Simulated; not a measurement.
Ga(H)2(Me)(NH3) (CH8GaN), SMILES N.[CH3][GaH2] (of its parts, which are bonded in the computed structure), neutral, multiplicity 1.

Coordinates come from a B3LYP-D3(BJ)/def2-SVP optimisation. The structure was generated by enumeration; whether it is a known compound was not checked.

Two levels are set side by side: PBE/def2-SVPD and CAM-B3LYP/def2-SVPD. Energy differences of separate SCF runs at the same geometry; the states with an electron removed or added have multiplicity 2 and 2. Differences are taken from unrounded values.

```
quantity                           CAM-B3LYP
---------------------------------  ---------
vertical ionisation energy (eV)         9.39
vertical singlet–triplet gap (eV)       6.25
```

Problem. What does PBE give, and how far is it from CAM-B3LYP? (The exact figures need the calculation; the answer reports its results.)

Solution. 
```csv
quantity,PBE,PBE minus CAM-B3LYP
vertical ionisation energy (eV),9.06,-0.33
vertical singlet–triplet gap (eV),5.59,-0.66
```
